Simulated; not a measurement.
Polarisabilities and homonuclear dispersion coefficients (atomic units). Calculated with a radial shooting solver on a logarithmic mesh with Libxc functionals: scalar-relativistic Kohn-Sham, LB94 model potential, spin-unpolarised, spherical densities, finite nucleus; Fermi nuclear charge, rms radius of each element as measured or else 0.836 A^(1/3) + 0.57 fm. Response by self-consistent Sternheimer equations with the Hartree and adiabatic LDA kernel, the relativistic mass of each level held fixed and spin-orbit coupling left out. For heavy and open-shell atoms this level of theory can miss by tens of per cent. "Uncoupled" leaves out the induced potential. Quadrupole and octupole values are given only where no p, d or f shell is open.

| species | configuration | alpha1 (bohr^3) | alpha1, uncoupled | C6 | recommended alpha1 |
|---|---|---|---|---|---|
| Ne+ | [He] 2s2 2p5 | 1.323 | 1.570 | 2.291 | - |
| Pr+ | [Xe] 4f3 6s1 | 65.88 | 107.2 | 575.0 | - |
| Eu+ | [Xe] 4f7 6s1 | 53.62 | 84.49 | 426.5 | - |
| Er3+ | [Xe] 4f11 | 4.824 | 9.293 | 25.10 | - |
| Hf+ | [Xe] 4f14 5d1 6s2 | 42.54 | 76.86 | 393.5 | - |
| Eu | [Xe] 4f7 6s2 | 129.3 | 235.3 | 1811 | 184 +/- 20 |
| Pm | [Xe] 4f5 6s2 | 141.7 | 261.5 | 2078 | 200 +/- 20 |
| Gd | [Xe] 4f7 5d1 6s2 | 110.0 | 207.6 | 1518 | 158 +/- 20 |

Recommended values: Schwerdtfeger and Nagle, table of static dipole polarisabilities (2023 update), measured or computed.

Beside tabulated values, note that spin-unpolarised runs miss the spin-polarisation part of the exchange energy of open shells.

Timing: 8 timed runs behind this took 1.4 to 5.3 s of wall time each (median 1.6 s), on one thread (processor not recorded).
